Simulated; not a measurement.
Input:

Input:
```yaml
crystal:
  periodic: [false, false, false]
  atoms:
    - {symbol: Pb, position_ang: [-0.00000000, -0.00000000, -1.11148383]}
    - {symbol: I, position_ang: [0.00000000, 0.00000000, 1.71965423]}
basis:
  gaussian:
    orbitals: def2-TZVPP
hamiltonian:
  xc: pbe
magnetization: {spin_polarized: true, initial_magnetization: 1}
correlation: {method: rpa, electrons: outside_noble_gas}
```

**Question.** What final total energy does it print?

**Answer.** -488.87401 Eh (RPA@PBE/def2-TZVPP). The basis has 100 functions.
